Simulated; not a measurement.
`[CH3][Al]([CH3])[TeH]` and `[CH3][Al]([CH3])[OH]` differ in one element.

PBE0-D4/def2-TZVP geometries, multiplicity 1. Each molecule was computed in one conformer, which needn't be the lowest.

Elements past krypton have def2 core potentials.

| property | `[CH3][Al]([CH3])[TeH]` |
| --- | --- |
| LUMO energy (B3LYP/def2-TZVPP) / eV | -0.94 |
| HOMO–LUMO gap (ωB97M-V/def2-TZVPP) / eV | 9.41 |
| HOMO energy (PBE0/def2-TZVPP) / eV | -6.54 |
| size of the dipole moment (PBE/def2-TZVPP) / D | 1.43 |
| LUMO energy (PBE/def2-TZVPP) / eV | -1.49 |
| HOMO–LUMO gap (PBE/def2-TZVPP) / eV | 4.06 |

(1) Give the same properties after the change, and the shifts. (An estimate is asked.)

Answers

(1) Computed: 
```tsv
property	`[CH3][Al]([CH3])[OH]`	shift
LUMO energy (B3LYP/def2-TZVPP) / eV	-0.16	0.78
HOMO–LUMO gap (ωB97M-V/def2-TZVPP) / eV	11.39	1.98
HOMO energy (PBE0/def2-TZVPP) / eV	-7.63	-1.09
size of the dipole moment (PBE/def2-TZVPP) / D	1.21	-0.22
LUMO energy (PBE/def2-TZVPP) / eV	-0.69	0.80
HOMO–LUMO gap (PBE/def2-TZVPP) / eV	5.64	1.58
```

With PBE0 the HOMO falls by 1.09 eV and the LUMO rises by 0.85 eV, so the gap widens by about 1.94 eV. PBE moves the HOMO by -0.78 eV and ωB97M-V by -1.29 eV. Dipoles are sizes alone; their direction can turn.

B3LYP here is the variant with VWN-RPA as its local correlation; programs differ in this.

Spin–orbit coupling is left out; it splits and shifts lone-pair levels of the heavy atoms by tenths of an eV.

Positive LUMOs are unbound, so they and the gaps depend on the basis.

Wall times of runs on species here (11 atoms): PBE0-D4/def2-TZVPP single point (2 runs), 3 to 6.5 s each; B97M-V/def2-TZVPP single point (2 runs), 9.5 to 21 s each; wB97M-V/def2-TZVPP single point (2 runs), 12 to 25 s each; PBE0-D4/def2-TZVP relaxation (2 runs), 19 s to 1.9 min each; PBE0-D4/def2-TZVP vibrational analysis (2 runs), 2.5 to 4.7 min each. They ran on 2 to 4 threads of Arm Neoverse V1 (where recorded). Some hosts were shared, so the times are rough. The program was a development build.
